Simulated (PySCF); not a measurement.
Ligand exchange on a metal centre used in film growth or etching (Hf N(CH3)2-H). Gas-phase values, no solvent. One relaxed conformer stands for each flexible species; it need not be the lowest.

These are PBE-D3(BJ)/def2-TZVP // r2SCAN-D4/def2-SVP run with PySCF values and carry that method's errors. All candidates: neutral, multiplicity 1. 

The LUMO is -1.55 eV, the HOMO is -5.36 eV and the HOMO–LUMO gap is 3.81 eV.

Problem. Which member has these values?
(A) [Hf(H)4]
(B) [Hf(N(CH3)2)4]
(C) [Hf(N(CH3)2)2(H)2]
(D) [Hf(N(CH3)2)(H)3]

Solution. C, [Hf(N(CH3)2)2(H)2]. The others give [Hf(H)4]: -3.07 eV, -7.12 eV, 4.05 eV; [Hf(N(CH3)2)4]: -0.54 eV, -4.53 eV, 3.99 eV; [Hf(N(CH3)2)(H)3]: -2.35 eV, -5.83 eV, 3.48 eV
